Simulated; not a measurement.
A set of 12 reactions (group exchange), with CCSD(T)/CBS values in kJ/mol:

```json
{"reaction": "`C=C(O)S` + `[CH3][GaH2]` → `C=C(S)[CH2][GaH2]` + H₂O", "ΔE": "-51.3"}
{"reaction": "`[BH2][GeH2][Cl]` + `C[SiH2]BO` → `BC[SiH2]BO` + `[Cl][GeH3]`", "ΔE": "-29.4"}
{"reaction": "`C[SiH2]CBr` + `B[Se]C=C` → `B[Se][SiH2]C` + `C=CCBr`", "ΔE": "-69.7"}
{"reaction": "`[BH2][GeH2][Cl]` + `CC(=N)CF` → `[BH2][GeH2][C](C)=N` + `FCCl`", "ΔE": "133.6"}
{"reaction": "`[SeH][SeH]` + `C[SiH2]F` → `C[SiH](F)[SeH]` + H₂Se", "ΔE": "-72.5"}
{"reaction": "`F[CH2][SnH2][SiH3]` + BH₃ → `[BH2][SnH2][SiH3]` + `CF`", "ΔE": "-33.9"}
{"reaction": "`S[SiH]1CN1` + `CCN` → `C[SiH]1CN1` + `NCS`", "ΔE": "77.1"}
{"reaction": "`CNC[TeH]` + `CC` → `CCC[TeH]` + CH₃NH₂", "ΔE": "-27.5"}
{"reaction": "`CC[Si](N)(O)F` + `FC1(Br)C=C1` → `CC[Si](N)(O)Br` + `FC1(F)C=C1`", "ΔE": "53.2"}
{"reaction": "`O=C[CH2][ZnH]` + `CC1=C(F)C1C` → `[CH3][Zn][CH2]C=O` + `CC1=C(F)C1`", "ΔE": "-24.5"}
{"reaction": "`P[SiH2][GaH2]` + `C#C` → `C#C[SiH2][GaH2]` + PH₃", "ΔE": "-12.1"}
{"reaction": "`[CH3][AlH][BH]O` + `F/C=C\\I` → `[CH3][AlH]/[CH]=C/I` + `OBF`", "ΔE": "-305.3"}
```

Program: an electronic-structure code. Geometries: PBE0-D4/def2-TZVP. ΔE: electronic, gas phase. CBS: MP2 limit from def2 TZ/QZ plus the TZ coupled-cluster correction, frozen cores. This one scheme is used for every species. Double bonds are as drawn, so ΔE can hold a change between cis and trans. Functionals use def2-TZVPP. B3LYP here is the variant with VWN-RPA as its local correlation; programs differ in this. Elements past krypton have def2 core potentials. For Br, Ga, Ge, I, Se, Sn, Te outer-core shells are correlated without core-valence functions, which leaves a few kJ/mol of doubt a bond. Scalar relativity is left out up to krypton. One conformer a species, not always the lowest. Close contacts that the SMILES don't draw, and that count in the energies: Ga···S 2.69 Å in `C=C(S)[CH2][GaH2]`.

Problem. Give the mean, mean absolute and largest difference (level minus CCSD(T)/CBS, kJ/mol) for: PBE-D4, B3LYP-D4, ωB97M-V, PBE, r2SCAN, PBE0, B3LYP, HF/def2-TZVPP, MP2/def2-TZVPP, CCSD/def2-TZVPP, HF/def2-QZVPP, MP2/def2-QZVPP, SCS-MP2/def2-QZVPP, CCSD/CBS(def2). (Estimate.)

Solution. The program gave:
| level | mean | mean absolute | largest |
| --- | --- | --- | --- |
| PBE-D4 | 2.1 | 7.9 | 21.7 |
| B3LYP-D4 | 3.5 | 4.7 | 15.7 |
| ωB97M-V | 2.0 | 5.3 | 14.7 |
| PBE | 3.2 | 8.5 | 22.9 |
| r2SCAN | 1.3 | 3.9 | 15.6 |
| PBE0 | 2.7 | 6.4 | 18.3 |
| B3LYP | 5.3 | 6.7 | 31.9 |
| HF/def2-TZVPP | 6.3 | 12.5 | 37.9 |
| MP2/def2-TZVPP | -2.0 | 4.0 | -16.2 |
| CCSD/def2-TZVPP | 2.0 | 3.1 | 9.2 |
| HF/def2-QZVPP | 6.5 | 12.3 | 38.8 |
| MP2/def2-QZVPP | -2.5 | 4.2 | -17.3 |
| SCS-MP2/def2-QZVPP | 0.5 | 3.2 | -8.5 |
| CCSD/CBS(def2) | 0.9 | 1.7 | 5.5 |

The largest T1 diagnostic in the set is 0.016, for `O=C[CH2][ZnH]` (customary mark 0.02).

CCSD(T)/CBS is a level of theory with its own doubt, and the functionals carry their triple-zeta basis error, so these figures describe this set and don't rank the functionals.

Wall times of runs on species here (3 to 14 atoms): PBE-D4/def2-TZVPP single point (47 runs), 0.25 to 15 s each on 2 to 4 threads, plus one NVIDIA H100 GPU for 4 of the runs; B3LYP-D4/def2-TZVPP single point (47 runs), 0.25 to 15 s each on 2 to 4 threads, plus one NVIDIA H100 GPU for 4 of the runs; wB97M-V/def2-TZVPP single point (47 runs), 0.55 to 31 s each on 2 to 4 threads, plus one NVIDIA H100 GPU for 4 of the runs; CCSD(T)/def2-QZVPP single point (9 runs), 1.4 s to 4.8 min each on 2 to 4 threads; MP2/def2-QZVPP single point (36 runs), 4.9 to 75 s each on 2 to 4 threads, plus one NVIDIA H100 GPU for 3 of the runs; PBE0-D4/def2-TZVP vibrational analysis (34 runs), 0.8 s to 3.6 min each on 2 to 4 threads. They ran on various AMD EPYC, Arm Neoverse and Intel Xeon processors (where recorded). Some hosts and some GPUs were shared, and the program was a development build.
